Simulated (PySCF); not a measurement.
# A ladder of Hamiltonians for Cn¹¹⁰⁺ (copernicium, charge +110)

Occupied: 1s1/2. Hartree-Fock calculated with PySCF 2.14 in an uncontracted even-tempered set (15 s from 45 bohr⁻², ratio 2.7; 14 p from 54 bohr⁻², ratio 2.7), Gaussian nucleus throughout. NR is non-relativistic, sf-X2C the spin-free one-electron X2C Hamiltonian, X2C adds the bare one-electron spin-orbit term, X2C-SNSO screens it by Boettger's factors, DC is four-component Dirac-Coulomb, and the Gaunt and Breit terms are added at first order (total energies over the DC spinors, levels after relaxing the spinors in that mean field). QED terms are absent. Levels marked empty are virtual spinors of this ion.

```tsv
level (eV)	NR	sf-X2C	X2C	X2C-SNSO
1s1/2	-168732.2	-211688.9	-211688.9	-211688.9
2s1/2 (empty)	-41454.0	-55068.2	-55068.2	-55068.2
2p1/2 (empty)	-41247.0	-45585.5	-54975.6	-54839.7
2p3/2 (empty)	-41247.0	-45585.5	-42989.4	-43009.5
3s1/2 (empty)	-18319.0	-22956.0	-22956.0	-22956.0
```

Problem. Where do the four-component calculations put these levels?

Solution. 1s1/2: DC -212120.6, DC+Gaunt -211456.1, DC+Breit -211456.1; 2s1/2 (empty): DC -55137.4, DC+Gaunt -55052.0, DC+Breit -55063.0; 2p1/2 (empty): DC -54854.9, DC+Gaunt -54680.8, DC+Breit -54698.4; 2p3/2 (empty): DC -43032.6, DC+Gaunt -42970.5, DC+Breit -42988.5; 3s1/2 (empty): DC -22975.5, DC+Gaunt -22952.7, DC+Breit -22955.8 (eV).

```csv
Hamiltonian,E (hartree),E − E(DC) (hartree),CPU seconds
NR,-12471.3468,3219.7648,0.22
sf-X2C,-15675.1388,15.9728,0.14
X2C,-15675.1388,15.9728,0.14
X2C-SNSO,-15675.1388,15.9728,0.14
DC,-15691.1116,0.0000,2.1
DC+Gaunt,-15666.5572,24.5544,3.2
DC+Breit,-15666.5572,24.5544,30
```

Weight of the small component: 1s1/2 0.207, 2s1/2 0.0537, 2p1/2 0.0541, 2p3/2 0.0422, 3s1/2 0.0225.

The whole ladder took 37 s of wall time on 1 thread of Neoverse-V2 (shared host), launched as `OMP_NUM_THREADS=1 python relrun3.py TASK.json OUT` (a driver that calls PySCF for each Hamiltonian).
